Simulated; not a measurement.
`FC[SiH2][ZnH]` + `C[SiH2]O` → `C[SiH2][O][ZnH]` + `FC[SiH3]` at 500 K and 1 bar (cleavage of the Zn–Si bond).

Calculated with an electronic-structure code (gas phase, PBE0-D4/def2-TZVP geometries, no zero-point term in ΔE). CBS: MP2 limit from def2 TZ/QZ plus the TZ coupled-cluster correction, frozen cores. This one scheme is used for every species. Scalar relativity is left out up to krypton. One conformer a species, not always the lowest.

| species | CCSD(T)/CBS energy (Eh) | H − E (kJ/mol) | S (J/(mol·K)) |
| --- | --- | --- | --- |
| `FC[SiH2][ZnH]` | -2208.27836 | 182.5 | 408.8 |
| `C[SiH2]O` | -405.96945 | 214.0 | 347.9 |
| `C[SiH2][O][ZnH]` | -2184.36423 | 215.3 | 425.3 |
| `FC[SiH3]` | -429.90570 | 175.1 | 332.8 |

H − E and S are ideal-gas, rigid-rotor, harmonic terms from PBE0-D4/def2-TZVP, for one conformer and one mirror image of each species. 1 Eh = 2625.50 kJ/mol, R = 8.31446 J/(mol·K).

Task: By hand: ΔE, ΔH, ΔS and ΔG.

Result: ΔE = (-2184.36423) + (-429.90570) − (-2208.27836) − (-405.96945) = -0.02212 Eh = -58.1 kJ/mol. Δ(H − E) = 215.3 + 175.1 − 182.5 − 214.0 = -6.1, so ΔH = -64.2 kJ/mol. ΔS = 425.3 + 332.8 − 408.8 − 347.9 = 1.4 J/(mol·K). ΔG = -64.2 − 500 × (1.4)/1000 = -64.9 kJ/mol.

Task: By hand: the equilibrium constant, and the temperature at which ΔG would vanish if ΔH and ΔS stayed fixed.

Result: log₁₀ K = −ΔG/(RT ln 10) = 6.8. ΔH and −TΔS have one sign here, so there is no such temperature.

The number of gas molecules stays the same, so ΔS is small and ΔH decides. A doubt of 5 kJ/mol in ΔE shifts log₁₀ K by 0.5 here. Other conformers and mirror images would add mixing entropy, several J/(mol·K) or more a flexible species. Modes under 60 cm⁻¹, often nearly free rotors, make the harmonic entropy too high. These are equilibria of isolated gas molecules and say nothing of rates. Largest T1 diagnostic: 0.015 (customary marks: 0.02 for closed shells, 0.045 for open ones).

ΔS is within the doubt of such terms, so its sign, and with it that verdict, could turn.

Wall times of runs on species here (8 to 10 atoms): PBE0-D4/def2-TZVP relaxation (4 runs), 13 to 55 s each on 2 to 4 threads, plus one NVIDIA H100 GPU for one of the runs; PBE0-D4/def2-TZVP vibrational analysis (4 runs), 55 s to 2.3 min each on 2 to 4 threads, plus one NVIDIA H100 GPU for one of the runs. They ran on AMD EPYC 7R13 or Arm Neoverse V2 (where recorded). Some hosts and some GPUs were shared with other jobs. The program was a development build.
